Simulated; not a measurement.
The gradient vanishes at this geometry of [diphosphane]+ (point group D2h).

```xyz
6

P     -1.0310     0.0000     0.0000
P      1.0310     0.0000     0.0000
H     -1.7033     1.2320     0.0000
H     -1.7033    -1.2320     0.0000
H      1.7033    -1.2320     0.0000
H      1.7033     1.2320     0.0000
```
Charge +1, spin multiplicity 2.

Question: A frequency calculation with PBE-D3(BJ)/def2-TZVP, unrestricted follows. What does it show?

Answer: Saddle of order 3, 826i, 774i, 376i cm⁻¹. Modes (cm⁻¹): 826i, 774i, 376i, 428, 585, 674 (the lowest ones). The lowest imaginary mode moves mainly H4, H3, H6, H5. Stepping along it and relaxing lowers the energy by 80.2 kJ/mol: the bonds are kept (that point against this one: P–P 2.13 against 2.06 Å; sorted bond angles differing by up to 14°; H–P–P–H torsions 0/115° against 0/180°), and the point group is then C2v (first-order saddle, 435i cm⁻¹). Further pushes lead 8.34 kJ/mol lower still, to a minimum (same bonds; C1). The finite-difference Hessian keeps the D3 coordination weights fixed. Another start of this set ends 38.58 kJ/mol lower than the final point (same bonds; that end against this one: sorted bond angles differing by up to 18°; H–P–P–H torsions 74/180° against 1/39/97/136°; C2h). At the final point <S²> = 0.75.
